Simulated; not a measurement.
Basis sets compared for ZrMeF3 (CH3F3Zr). The state is a singlet with charge 0. Geometry PBE0-D4/def2-SVP. The program on 4 threads of Arm Neoverse V2 on a shared host; times are rough, and most runs start from earlier orbitals.

```xyz
8

Zr   -0.176   -0.157   -1.025
C     0.192    0.172    1.119
H    -0.375   -0.549    1.735
H    -0.113    1.189    1.424
H     1.263    0.054    1.362
F     0.807    1.188   -1.940
F    -2.053    0.014   -1.270
F     0.455   -1.909   -1.405
```

In the def2 sets Zr takes a core potential, while STO-3G treats all electrons; there is no spin–orbit coupling.

STO-3G and 6-31G are all-electron sets without relativity, so their totals don't compare with the def2 sets.

Binding counts from free atoms (Zr triplet, C triplet, H doublet, F doublet) in the same basis, without a counterpoise term.

```json
{"level": "HF/STO-3G", "functions": "50", "energy (Eh)": "-3836.7968", "HOMO (eV)": "-8.91", "LUMO (eV)": "6.88", "binding per atom (eV)": "–", "wall time": "0.25 s"}
{"level": "HF/def2-TZVP", "functions": "182", "energy (Eh)": "-384.8690", "HOMO (eV)": "-11.61", "LUMO (eV)": "1.38", "binding per atom (eV)": "3.40", "wall time": "0.85 s"}
{"level": "PBE-D4/def2-SVP", "functions": "102", "energy (Eh)": "-386.1703", "HOMO (eV)": "-6.93", "LUMO (eV)": "-2.03", "binding per atom (eV)": "–", "wall time": "0.85 s"}
{"level": "PBE-D4/def2-TZVP", "functions": "182", "energy (Eh)": "-386.5917", "HOMO (eV)": "-7.05", "LUMO (eV)": "-2.19", "binding per atom (eV)": "–", "wall time": "1.4 s"}
{"level": "r2SCAN-D4/def2-TZVP (with forces)", "functions": "182", "energy (Eh)": "-386.7913", "HOMO (eV)": "-7.34", "LUMO (eV)": "-1.98", "binding per atom (eV)": "–", "wall time": "3.2 s"}
{"level": "PBE0-D4/def2-SVP", "functions": "102", "energy (Eh)": "-386.1420", "HOMO (eV)": "-8.38", "LUMO (eV)": "-1.17", "binding per atom (eV)": "4.64", "wall time": "1 s"}
{"level": "PBE0-D4/def2-TZVP", "functions": "182", "energy (Eh)": "-386.5613", "HOMO (eV)": "-8.42", "LUMO (eV)": "-1.27", "binding per atom (eV)": "4.56", "wall time": "1.7 s"}
```

Problem. Estimate the rows for PBE-D4/def2-TZVPD, r2SCAN-D4/def2-TZVPD, PBE0-D4/def2-TZVPD.

Solution. 
```csv
level,functions,energy (Eh),HOMO (eV),LUMO (eV),binding per atom (eV),wall time
PBE-D4/def2-TZVPD,224,-386.5949,-7.05,-2.20,–,1.9 s
r2SCAN-D4/def2-TZVPD,224,-386.7946,-7.32,-1.96,–,3.6 s
PBE0-D4/def2-TZVPD,224,-386.5646,-8.41,-1.26,4.57,2.5 s
```
